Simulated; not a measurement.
Input:

Input:
```yaml
crystal:
  periodic: [false, false, false]
  atoms:
    - {symbol: C, position_ang: [2.04205177, -0.33396203, 0.55618850]}
    - {symbol: C, position_ang: [1.17312820, -0.22762496, -0.44905678]}
    - {symbol: C, position_ang: [0.12428123, 0.70980036, -0.59108509]}
    - {symbol: C, position_ang: [-1.19655319, 0.59408667, -0.26517638]}
    - {symbol: C, position_ang: [-1.75609379, -0.62622332, 0.40700973]}
    - {symbol: H, position_ang: [2.83212017, -1.09086277, 0.57177971]}
    - {symbol: H, position_ang: [2.03870921, 0.31574137, 1.45017553]}
    - {symbol: H, position_ang: [0.39750806, 1.61405311, -1.14553169]}
    - {symbol: H, position_ang: [-1.89220269, 1.36721785, -0.57785336]}
    - {symbol: H, position_ang: [-1.70605695, -0.59965150, 1.50588007]}
    - {symbol: H, position_ang: [-2.80944667, -0.79164950, 0.14537531]}
    - {symbol: H, position_ang: [-1.18151645, -1.51130906, 0.10289457]}
basis:
  gaussian:
    orbitals: cc-pVTZ
hamiltonian:
  xc: pbe
total_charge: -1
magnetization: {spin_polarized: false}
correlation: {method: rpa, electrons: outside_noble_gas}
```

### Question
Which total energy does the run end on?

### Answer
-194.69787 Eh (RPA@PBE/cc-pVTZ). The basis has 248 functions.

It need not be the lowest isomer of its formula. Whether it binds its extra electron was not tested at this geometry.
